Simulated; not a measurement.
Reaction (redistribution): `CC[BH][AlH][CH3]` + `BCO` → `BCBCC` + `[CH3][AlH][OH]`

Program: an electronic-structure code. Geometries: PBE0-D4/def2-TZVP. ΔE: electronic, gas phase. CCSD(T)/CBS is the MP2 limit (def2-TZVPP, def2-QZVPP) plus CCSD(T) − MP2 in def2-TZVPP, frozen cores. DFT in def2-TZVPP. B3LYP here is the variant with VWN-RPA as its local correlation; programs differ in this. Each species was taken in one conformer, which may not be the lowest. Close contacts that the SMILES don't draw, and that count in the energies: O···B 1.68 Å in `BCO`.

| level | ΔE (kcal/mol) |
| --- | --- |
| PBE-D4 | -68.1 |
| B2PLYP | -75.0 |
| PBE | -68.1 |
| B3LYP | -74.1 |
| HF/def2-TZVPP | -79.5 |
| MP2/def2-TZVPP | -76.0 |
| MP2/def2-QZVPP | -77.0 |
| HF/CBS(def2) | -80.1 |

(1) What does CCSD(T)/CBS give? (Best estimate.)

Largest T1 diagnostic among the species: 0.012.

Results:

(1) Computed: -74.0 kcal/mol. The listed levels differ from it by 5.9, -1.0, 5.9, -0.1, -5.5, -2.0, -3.0, -6.1 kcal/mol.

In def2-TZVPP, CCSD(T) changes the Hartree–Fock value by +6.9 kcal/mol (the triples alone add +1.2 kcal/mol) and MP2 changes it by +3.5 kcal/mol. From PBE to PBE0 (25 % exact exchange), in def2-TZVPP and without D4, ΔE moves by −2.4 kcal/mol.

CCSD(T)/CBS has its own doubt, a few kJ/mol and more with outer-core shells, so smaller differences from it don't rank the levels.

Wall-clock times of runs on species here (8 to 15 atoms): PBE-D4/def2-TZVPP single point (4 runs), 1.5 to 3.5 s each; MP2/def2-QZVPP single point (4 runs), 10 to 42 s each; PBE0-D4/def2-TZVP relaxation (4 runs), 16 to 93 s each; CCSD(T)/def2-TZVPP single point (4 runs), 20 s to 19 min each. They ran on 2 to 4 threads of Arm Neoverse V1 or Arm Neoverse V2 (where recorded). Some hosts were shared with other jobs. The program was a development build.
